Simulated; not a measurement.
Results of a calculation; reference values are marked as such.
Question: The thorium ion Th2+, configuration [Hg] 5f1 6p5.5 6d1 7p0.5 (fractional occupations, a model configuration). Level of theory: Dirac Kohn-Sham, AM05, spin-unpolarised, spherical densities, point nucleus; open shells fill j = l - 1/2 first (a radial shooting solver on a logarithmic mesh with Libxc functionals). Some entries of the table are withheld. Estimate them.

| orbital | occ. | eigenvalue (eV) | <1/r> (bohr^-1) |
|---|---|---|---|
| 1s1/2 | 2 | -109751.4 | 118.3 |
| 2s1/2 | 2 | -20339.05 | 29.73 |
| 2p1/2 | 2 | -19597.33 | 29.63 |
| 2p3/2 | 4 | -16166.44 | 22.21 |
| 3s1/2 | 2 | -5103.654 | 10.83 |
| 3p1/2 | 2 | -4767.392 | 10.73 |
| 3p3/2 | 4 | -3981.634 | 8.771 |
| 3d3/2 | 4 | -3445.588 | 8.677 |
| 3d5/2 | 6 | -3284.310 | 8.273 |
| 4s1/2 | 2 | -1289.889 | 4.638 |
| 4p1/2 | 2 | -1139.720 | 4.526 |
| 4p3/2 | 4 | -936.9872 | 3.848 |
| 4d3/2 | 4 | -696.7244 | 3.667 |
| 4d5/2 | 6 | -659.2355 | 3.525 |
| 4f5/2 | 6 | -343.7467 | 3.248 |
| 4f7/2 | 8 | -334.1887 | 3.195 |
| 5s1/2 | 2 | -292.4100 | 2.039 |
| 5p1/2 | 2 | -235.2315 | 1.926 |
| 5p3/2 | 4 | -188.6368 | 1.676 |
| 5d3/2 | 4 | -105.2954 | 1.449 |
| 5d5/2 | 6 | -98.4835 | 1.397 |
| 6s1/2 | 2 | -57.7728 | 0.8583 |
| 6p1/2 | 2 | -41.4776 | 0.7598 |
| 6p3/2 | 3.5 | -33.7297 | 0.6621 |
| 5f5/2 | 1 | -15.8640 | 0.8389 |
| 6d3/2 | 1 | -15.2911 | (1) |
| 5f7/2 | 0 | -15.2382 | 0.8179 |
| 6d5/2 | 0 | -14.6372 | (2) |
| 7p1/2 | 0.5 | -11.3896 | 0.2990 |
| 7p3/2 | 0 | -10.1473 | 0.2697 |

Answer: 
(1) 6d3/2 <1/r> (bohr^-1): 0.4636
(2) 6d5/2 <1/r> (bohr^-1): 0.4464

Cost: the run behind this took 0.33 s (wall time) on one thread (processor not recorded).
